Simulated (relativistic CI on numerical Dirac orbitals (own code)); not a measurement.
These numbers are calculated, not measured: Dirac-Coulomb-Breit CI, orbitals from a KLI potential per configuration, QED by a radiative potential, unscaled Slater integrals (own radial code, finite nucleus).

CI space (outside the closed core [Ar]): 3d¹⁰4s, 3d¹⁰4p, 3d¹⁰4d, 3d¹⁰4f, 3d¹⁰5s, 3d¹⁰5p, 3d¹⁰5d, 3d¹⁰5f, 3d¹⁰5g, 3d⁹4p², 3d⁹4s², 3d⁸4s4p², 3d¹⁰6s, 3d⁹4p4d, 3d¹⁰6p, 3d¹⁰6d, 3d⁹4s4p, 3d⁹4p4f, 3d¹⁰6f, 3d⁸4s4d², 3d⁹4d², 3d⁸4s4f², 3d⁹4d4f, 3d¹⁰7s, 3d⁹4s4d, 3d⁹4f², 3d⁹4s4f, 3d¹⁰8s, 3d⁸4s²4p, 3d⁹4s5s, 3d⁸4s²4d, 3d⁹4s5p, 3d⁸4s²4f, 3d⁸4s4p4d, 3d⁹4s5d, 3d⁹4s5f. Levels of other configurations are missing.

At this charge energies of transitions that change n are usually good to better than 1 %, and those within a shell (Δn = 0) to a few per cent.

Outline of the computed level scheme of Es LXXI. Lowest level of each configuration: 3d¹⁰4s ²S1/2 at 0.00 eV; 3d¹⁰4p ²P°1/2 at 170.15 eV; 3d¹⁰4d ²D3/2 at 890.24 eV; 3d¹⁰4f ²F°5/2 at 1231.79 eV; 3d¹⁰5s ²S1/2 at 2264.66 eV; 3d¹⁰5p ²P°1/2 at 2347.13 eV; 3d¹⁰5d ²D3/2 at 2692.34 eV; 3d¹⁰5f ²F°5/2 at 2849.95 eV; 3d¹⁰5g ²G7/2 at 2927.18 eV.

Some strong electric-dipole decays among the lowest 16 levels: 3d¹⁰5g ²G9/2 → 3d¹⁰4f ²F°7/2 (1.2e+14 s⁻¹); 3d¹⁰5g ²G7/2 → 3d¹⁰4f ²F°5/2 (1.1e+14 s⁻¹); 3d¹⁰5f ²F°7/2 → 3d¹⁰4d ²D5/2 (6.7e+13 s⁻¹); 3d¹⁰5f ²F°5/2 → 3d¹⁰4d ²D3/2 (6.2e+13 s⁻¹); 3d¹⁰5s ²S1/2 → 3d¹⁰4p ²P°3/2 (4.4e+13 s⁻¹); 3d¹⁰5d ²D5/2 → 3d¹⁰4p ²P°3/2 (3.4e+13 s⁻¹); 3d¹⁰5p ²P°1/2 → 3d¹⁰4s ²S1/2 (2.9e+13 s⁻¹); 3d¹⁰5p ²P°1/2 → 3d¹⁰4d ²D3/2 (2.3e+13 s⁻¹).

LS names give the leading component of a level, which can be under half, so a name can repeat, a term be missing and a line seem to break the LS rules.

Time and hardware: the run behind this took 4.9 s of wall time on one thread (processor not recorded).
